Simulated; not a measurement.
Polarisability of the radon ion Rn6+, [Hg], at imaginary frequency. Calculated with a radial shooting solver on a logarithmic mesh with Libxc functionals: non-relativistic Kohn-Sham, exchange-only LDA, spin-polarised, spherical densities, point nucleus; relativity is left out, which matters for an element this heavy. Response by self-consistent Sternheimer equations with the Hartree and adiabatic exchange-only LDA kernel.

w (hartree)  alpha1(iw) (bohr^3)  alpha2(iw) (bohr^5)
0.00266                    6.893                13.98
0.0143                     6.890                13.98
0.0360                     6.869                13.97
0.0697                     6.804                13.93
0.118                      6.645                13.85
0.186                      6.318                13.65
0.280                      5.743                13.27
0.413                      4.895                12.52
0.605                      3.878                11.23
0.892                      2.895                9.215
1.35                       2.081                6.648
2.12                       1.415                4.102
3.59                      0.8217                2.129
6.94                      0.3454               0.8319
17.5                     0.08914               0.1729

Static values: alpha1 = 6.893 bohr^3 (1.022 angstrom^3; uncoupled 13.48), alpha2 = 13.98 bohr^5, alpha3 = 61.32 bohr^7. C6 = 29.24, C8 = 371.9, triple-dipole C9 = 131.0 atomic units. One-pole (London) frequency 4 C6 / (3 alpha1^2) = 0.820 hartree, against 2.784 for minus the highest occupied eigenvalue. The dipole shielding factor is 0.930, as the force sum rule N/Z = 0.930 demands.

Cost: the calculation behind this needed 3 s of wall time on one thread (processor not recorded).
